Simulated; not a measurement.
Reaction (formal exchange of groups at the Si–N bond): `B[Si](C)(N)F` + SiH₄ → `B[Si](C)(F)[SiH3]` + NH₃

Computed with an electronic-structure code on PBE0-D4/def2-TZVP structures; ΔE is electronic, products minus reactants. CCSD(T)/CBS adds triple-zeta CCSD(T) − MP2 to the extrapolated MP2 energy (def2 sets, frozen cores). This one scheme is used for every species. DFT in def2-TZVPP. One conformer a species, not always the lowest.

| level | ΔE (eV) |
| --- | --- |
| ωB97X-V | 0.77 |
| ωB97M-V | 0.82 |
| B2PLYP | 0.81 |
| MP2/CBS(def2) | 0.82 |

**Question.** What does CCSD(T)/CBS give? (An estimate is asked.)

**Answer.** The calculation gave: +0.76 eV. The listed levels differ from it by 0.01, 0.06, 0.05, 0.06 eV.

Largest T1 diagnostic among the species: 0.013.

In def2-TZVPP, CCSD(T) changes the Hartree–Fock value by −0.21 eV (the triples alone add −0.03 eV) and MP2 changes it by −0.14 eV. From PBE to PBE0 (25 % exact exchange), in def2-TZVPP and without D4, ΔE moves by +0.08 eV.

CCSD(T)/CBS has its own doubt, a few kJ/mol and more with outer-core shells, so smaller differences from it don't rank the levels.

Wall times of runs on species here (4 to 13 atoms): B97M-V/def2-TZVPP single point (2 runs), 1.2 to 2 s each on 2 threads; CCSD(T)/def2-TZVPP single point (4 runs), 1 s to 3.9 min each on 2 to 4 threads. They ran on various AMD EPYC and Arm Neoverse processors (where recorded). Some hosts were shared with other jobs. The program was a development build.
